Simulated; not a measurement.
Values are calculated unless marked as measured or tabulated.
Species: Ra36+. Configuration: [Kr] 4d10 4f6 (the NIST ground configuration).

Level of theory: non-relativistic Kohn-Sham, TPSS, spin-polarised, spherical densities, point nucleus; open shells are filled with parallel spins first (spin-orbit coupling, left out, can overturn this in heavy ions); meta-GGA in the generalised Kohn-Sham scheme; relativity is left out, which matters for an element this heavy (a radial shooting solver on a logarithmic mesh with Libxc functionals).

Energy parts (hartree):
total: -22394.9019
kinetic: 22391.7549
electron-nucleus: -50523.8529
Hartree: 6089.1239
exchange-correlation: -351.9278

Orbitals (lengths in bohr, moments of r in powers of bohr):
orbital	occ.	eigenvalue (hartree)	<1/r>	<r^2>	<r>
1s down	1	-3415.580	87.46	0.0003945	0.01719
1s up	1	-3415.579	87.46	0.0003945	0.01719
2s up	1	-626.4168	20.69	0.006081	0.07206
2s down	1	-626.4049	20.69	0.006081	0.07205
2p up	3	-606.5143	20.73	0.004473	0.06081
2p down	3	-606.5070	20.73	0.004472	0.06081
3s up	1	-190.9380	8.152	0.03657	0.1793
3s down	1	-190.5585	8.166	0.03649	0.1791
3p up	3	-181.4204	8.108	0.03344	0.1702
3p down	3	-181.0755	8.121	0.03335	0.1700
3d up	5	-163.7553	8.041	0.02542	0.1478
3d down	5	-163.5033	8.052	0.02534	0.1476
4s up	1	-78.39383	3.856	0.1527	0.3689
4s down	1	-78.00253	3.844	0.1532	0.3696
4p up	3	-74.04447	3.793	0.1518	0.3666
4p down	3	-73.64186	3.779	0.1524	0.3674
4d up	5	-66.09722	3.672	0.1465	0.3581
4d down	5	-65.66088	3.656	0.1474	0.3592
4f up	6	-55.62596	3.483	0.1267	0.3331
4f down	0	-55.09641	3.471	0.1279	0.3345

The highest occupied level is 4f up at -1513.7 eV. The spin density at the nucleus is -9.78 e/bohr^3 (1s 0.01, 2s -2.15, 3s -20.52, 4s 12.87).

The run behind this took 0.17 s of wall time on one thread (processor not recorded).
